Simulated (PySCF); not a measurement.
Gas-phase reaction: Si(OH)3OCH3 + 4 ethylsilane = 4 HCHO (formaldehyde) + 5 CH3SiH3

Method: PySCF energies plus ideal-gas RRHO corrections (1 bar). † marks an energy on the PBE0/def2-TZVP geometry and frequencies; other levels use their own. 6-31G* has spherical d functions here. All species are closed-shell singlets. B3LYP is the form with VWN-RPA correlation. No R ln 2 is added for the mirror-image form of Si(OH)3OCH3. Si(OH)3OCH3: computed as isolated molecules; such fragments, hydroxides, amides, oligomers or adducts are transient or little studied in the gas. The harmonic model lacks anharmonicity and excited electronic states, which grow with temperature; levels with a mode under 35 cm⁻¹ are left out. Internal rotation in Si(OH)3OCH3, ethylsilane, CH3SiH3 is treated as a harmonic vibration of one conformer, which makes the entropy rough.

| level | ΔE electronic, kJ | ΔH°(298 K), kJ | ΔS°(298 K), J/K | ΔG°(1400 K), kJ |
|---|---|---|---|---|
| B3LYP/6-31G* | 785 | 711 | 584 | -72 |
| B3LYP/def2-TZVP† | 831 | 755 | 581 | -24 |
| BLYP/def2-TZVP† | 743 | 667 | 581 | -112 |
| M06-2X/def2-TZVP† | 979 | 903 | 581 | 124 |
| PBE/def2-SVP | 814 | 740 | 579 | -35 |
| PBE0/def2-SVP† | 884 | 808 | 581 | 29 |
| PBE0/def2-TZVP | 928 | 852 | 581 | 73 |
| LDA/def2-TZVP† | 1078 | 1002 | 581 | 223 |
| ωB97M-V/def2-TZVP† | 931 | 855 | 581 | 76 |
| ωB97X-V/def2-TZVP† | 929 | 853 | 581 | 74 |
ΔH° is lowest at BLYP/def2-TZVP† and highest at LDA/def2-TZVP†. No reference value is set beside these.
